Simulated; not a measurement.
The nuclear charge of neutral curium is varied continuously with 96 electrons held in [Rn] 5f7 6d1 7s2. Method: scalar-relativistic Kohn-Sham, PBE, spin-polarised, spherical densities, finite nucleus; open shells are filled with parallel spins first (spin-orbit coupling, left out, can overturn this in heavy ions); Fermi nuclear charge, rms radius 5.8153 fm; computed with a radial shooting solver on a logarithmic mesh with Libxc functionals. By the Hellmann-Feynman theorem dE/dZ = E(electron-nucleus)/Z, the electronic potential at the nucleus (averaged over a nucleus of fixed radius). The scalar-relativistic energy here is not variational (the density holds large components alone), so the two differ by a part that grows with Z.

Z      E (hartree)  E(electron-nucleus)/Z (hartree)  HOMO  e(HOMO) (eV)  <r> HOMO (bohr)
95.75  -30989.8880                         -824.947    6d        -0.868            3.352
96     -31199.5153                         -828.704    6d        -2.458            3.059
96.25  -31410.1148                         -832.467    6d        -4.246            2.862
96.5   -31621.6887                         -836.240    6d        -6.197            2.715
96.75  -31834.2398                         -840.022    6d        -8.289            2.596
97     -32047.7708                         -843.815    6d       -10.508            2.497

The central difference of E at Z = 96 is -840.454 hartree, to compare with the third column; the second derivative is -15.6 hartree.

Run times: 6 timed runs behind this took 0.37 to 0.39 s of wall time each (median 0.38 s), on one thread (processor not recorded).
